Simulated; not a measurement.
Mulliken charges of CH$_{5}$BrO$_{2}$Sn, SMILES `C[O][SnH]([OH])[Br]` from PBE/def2-TZVPP (PBE0-D4/def2-TZVP geometry).

| atom | x (Å) | y (Å) | z (Å) | charge (e) |
| --- | --- | --- | --- | --- |
| C1 | -0.171 | -1.579 | 0.737 | -0.130 |
| O2 | -0.655 | -0.607 | -0.162 | -0.458 |
| Sn3 | 0.417 | 0.912 | -0.737 | 1.020 |
| O4 | -0.888 | 2.218 | -1.331 | -0.488 |
| Br5 | 1.603 | 1.719 | 1.279 | -0.331 |
| H6 | 0.599 | -2.214 | 0.281 | 0.089 |
| H7 | 0.244 | -1.135 | 1.649 | 0.096 |
| H8 | -1.011 | -2.217 | 1.021 | 0.102 |
| H9 | 1.498 | 0.611 | -2.005 | -0.092 |
| H10 | -1.637 | 2.291 | -0.733 | 0.191 |

**Question.** By hand: the dipole of these point charges (1 e Å = 4.8032 D).

**Answer.** Σ q r = (0.173, -0.389, -0.215) e Å, of length 0.477 e Å = 2.29 D.

**Question.** How does the dipole of the full density compare? (An estimate is asked.)

**Answer.** Computed: (0.025, -0.268, -0.013) e Å, 1.29 D; the point charges give 1.78 times that, at 30° from its direction.

Point charges leave out the atoms' own dipoles, such as those of lone pairs, and Mulliken's split depends on the basis, so the two needn't agree.

Wall-clock times of runs on this molecule (10 atoms): PBE0-D4/def2-TZVPP single point, 7 s on 2 threads; PBE0-D4/def2-TZVP relaxation, 50 s on one NVIDIA H100 GPU, with 2 threads. The processor was AMD EPYC 7R13. The hosts and some GPUs were shared, so the times are rough. The program was a development build.
